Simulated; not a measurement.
Saddle point of C2H8OSi, singlet (C₂H₈OSi (C[SiH](C)O) → C₂H₆Si (C[Si]C) + H₂O (still joined by a long Si–O bond); bonds formed: O2–H3; bonds broken: Si1–H3; bonds weakened to dative contacts: Si1–O2), PBE0-D4/def2-TZVP structure:

Si1  (-0.702, 0.193, 0.268)
O2  (-0.943, -1.665, -0.187)
H3  (-1.802, -1.032, 0.432)
C4  (0.897, 0.146, 1.263)
C5  (-0.241, 0.923, -1.398)
H6  (-0.495, -2.250, 0.439)
H7  (1.223, 1.165, 1.494)
H8  (1.696, -0.333, 0.685)
H9  (0.781, -0.380, 2.213)
H10  (0.031, 1.977, -1.285)
H11  (0.621, 0.393, -1.818)
H12  (-1.068, 0.865, -2.107)
(Å)

Energies are electronic, without zero-point energy. Barriers and step energies count from the start structure reached by relaxing down the imaginary mode; all methods use the PBE0-D4 structures, on which another method's saddle can fall below an end. Program: an electronic-structure code. Basis: def2-TZVPP, with def2-QZVPP for the basis limit. Cores are frozen in the correlated methods. B3LYP uses VWN-RPA correlation. Extrapolation: Hartree–Fock as exp(−7.88 √X), correlation as X^−2.97.

| method | barrier (kcal/mol) | step energy (kcal/mol) |
| --- | --- | --- |
| SPW92 | 70.25 | 62.14 |
| PBE-D4 | 72.64 | 61.73 |
| BLYP-D4 | 75.56 | 62.40 |
| r2SCAN-D4 | 80.06 | 68.46 |
| B97M-V | 82.37 | 66.91 |
| PBE0-D4 | 80.58 | 65.41 |
| B3LYP-D4 | 81.90 | 65.68 |
| r2SCAN0-D4 | 85.15 | 69.61 |
| BHLYP-D4 | 90.89 | 69.60 |
| CAM-B3LYP-D4 | ? | 68.07 |
| wB97X-V | ? | 68.35 |
| wB97M-V | 83.38 | 64.78 |
| B2PLYP | 83.96 | 67.62 |
| PBE-QIDH | 86.28 | 68.99 |
| RPA on PBE | 82.18 | 64.61 |
| HF | 103.70 | 73.56 |
| MP2 | ? | 68.94 |
| CCSD | 88.27 | 67.32 |
| CCSD(T) | 84.69 | 66.24 |

Problem. Fill in the withheld barriers. (An estimate is asked for; the value comes from the calculation.)

Solution. By the calculation: wB97X-V 85.85; CAM-B3LYP-D4 85.31; MP2 85.35 kcal/mol. Each is the energy of the saddle less that of the start structure, by the same method.

For comparison, the barrier by CCSD(T) at an estimated basis limit (MP2 extrapolated from triple and quadruple zeta, plus CCSD(T) − MP2 in triple zeta) is 84.63 kcal/mol.

T1 diagnostic: at most 0.014. The restricted Hartree–Fock reference is unstable towards an unrestricted one at one or more of these structures.

Losses and insertions of silylenes and their heavier kin drive the gas-phase chemistry of silicon and germanium vapour deposition.

For scale, one of the runs: CCSD(T)/def2-TZVPP, 247 basis functions, launched by `dft run in.yaml --threads 4 --pin off --events-out ev --progress --plain --max-ram 9574MiB`. Time: 120 s of wall clock on 4 CPU threads of an Arm Neoverse V1; the host was shared. Peak host memory: 5.1 GiB.
